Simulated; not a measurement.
Harmonic frequencies (cm⁻¹) at PBE0-D4/def2-TZVP from the program: 252, 275, 286, 552, 647, 733, 742, 794, 876, 956, 1030, 1314, 2236, 2685, 3909.

Each molecule was computed in one conformer, which needn't be the lowest.

Which molecule is it?
A. `OB1O[SiH2]1`
B. `[OH][AlH][AlH2]`
C. `O[SiH]1BO1`
D. `F[C@H]1O[C@@H]1Cl`

C.

Wall times of runs on species here: PBE0-D4/def2-TZVP vibrational analysis (4 runs), 55 to 95 s each. They ran on 2 threads of various Arm Neoverse and Intel Xeon processors. Shared hosts; development build.
